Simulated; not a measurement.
Reactions of CH4O3Si, SMILES `O=C(O)O[SiH3]`.

Calculated with an electronic-structure code (gas phase, PBE0-D4/def2-TZVP geometries, no zero-point term in ΔE). CCSD(T)/CBS is the MP2 limit (def2-TZVPP, def2-QZVPP) plus CCSD(T) − MP2 in def2-TZVPP, frozen cores. This one scheme is used for every species. DFT in def2-TZVPP. For Br, Ge, Sc outer-core shells are correlated without core-valence functions, which leaves a few kJ/mol of doubt a bond. Scalar relativity is left out up to krypton. One conformer a species, not always the lowest.

```
                                                                                  reaction  ωB97X-V (eV)  HF/CBS(def2) (eV)
                    `O=C(O)O[SiH3]` + `C[NH][AlH][F]` → `C[N]([SiH3])[AlH][F]` + `O=C(O)O`          0.33               0.46
`O=C(O)O[SiH3]` + `[NH2][Sc]([OH])[O][SiH3]` → `[NH2][Sc]([O][SiH3])[O][SiH3]` + `O=C(O)O`         -0.30              -0.41
                                                 `O=C(O)O[SiH3]` + H₂ → `O=CO[SiH3]` + H₂O         -0.08              -0.16
                                       `O=C(O)O[SiH3]` + `CCCC` → `CCCCC(=O)O` + `O[SiH3]`          0.12               0.23
                           `O=C(O)O[SiH3]` + `CN[SiH2]O` → `CN([SiH3])[SiH2]O` + `O=C(O)O`          0.31               0.45
              `O=C(O)O[SiH3]` + `[OH][Ge][O][SiH3]` → `[SiH3][O][Ge][O][SiH3]` + `O=C(O)O`         -0.16              -0.23
         `O=C(O)O[SiH3]` + `N=[C]1[CH2][GeH2]1` → `[SiH3]/N=[C]1/[CH2][GeH2]1` + `O=C(O)O`          0.34               0.43
                                            `O=C(O)O[SiH3]` + HBr → `[SiH3]Br` + `O=C(O)O`         -0.11              -0.08
                                         `O=C(O)O[SiH3]` + `CBO` → `CBOC(=O)O` + `O[SiH3]`          0.28               0.22
```

**Question.** Give the CCSD(T)/CBS values in the same order. (Best estimate.)

**Answer.** The program gave: 0.33, -0.32, -0.23, 0.03, 0.30, -0.17, 0.31, -0.10, 0.27 eV.

Largest T1 diagnostic: 0.016, for `O=CO[SiH3]`.

Wall-clock times of runs on species here (2 to 17 atoms): PBE0-D4/def2-TZVPP single point (22 runs), 0.05 to 10 s each on 2 to 4 threads, plus one NVIDIA H100 GPU for 5 of the runs; PBE0-D4/def2-TZVP vibrational analysis (17 runs), 0.15 s to 3.1 min each on 2 to 4 threads, plus one NVIDIA H100 GPU for 3 of the runs. They ran on various AMD EPYC, Arm Neoverse and Intel Xeon processors (where recorded). Some hosts and some GPUs were shared, and the program was a development build.
